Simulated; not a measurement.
Problem. Species: the astatine ion At5+. Configuration: [Hg] (the NIST ground configuration). All-electron calculation, Dirac Kohn-Sham, relativistic LDA (MacDonald-Vosko exchange, VWN5 correlation), spin-unpolarised, spherical densities, finite nucleus; Fermi nuclear charge, rms radius 5.5391 fm. Program: a radial shooting solver on a logarithmic mesh with Libxc functionals. Some entries of the table are withheld. Estimate them.

orbital,occ.,eigenvalue (eV),<r^2> (bohr^2)
1s1/2,2,-95013.07,0.0003285
2s1/2,2,-17274.96,0.004897
2p1/2,2,-16634.38,0.003423
2p3/2,4,-14072.33,0.004596
3s1/2,2,-4259.065,0.03165
3p1/2,2,(1),0.02862
3p3/2,4,(2),0.03487
3d3/2,4,-2903.020,0.02641
3d5/2,6,-2780.636,0.02810
4s1/2,2,(3),0.1500
4p1/2,2,(4),0.1511
4p3/2,4,(5),0.1812
4d3/2,4,-558.2988,0.1852
4d5/2,6,-531.1377,0.1953
4f5/2,6,(6),0.2042
4f7/2,8,(7),0.2099
5s1/2,2,-240.0083,0.6987
5p1/2,2,(8),0.7830
5p3/2,4,(9),0.9495
5d3/2,4,-96.3075,1.343
5d5/2,6,-92.2616,1.426
6s1/2,2,-69.2315,3.504

Solution. 
(1) 3p1/2 eigenvalue (eV): -3965.156
(2) 3p3/2 eigenvalue (eV): -3386.919
(3) 4s1/2 eigenvalue (eV): -1044.591
(4) 4p1/2 eigenvalue (eV): -914.9225
(5) 4p3/2 eigenvalue (eV): -770.1521
(6) 4f5/2 eigenvalue (eV): -253.7175
(7) 4f7/2 eigenvalue (eV): -247.2225
(8) 5p1/2 eigenvalue (eV): -193.3027
(9) 5p3/2 eigenvalue (eV): -163.4022

Run time: the calculation behind this took 0.12 s of wall time on one thread (processor not recorded).
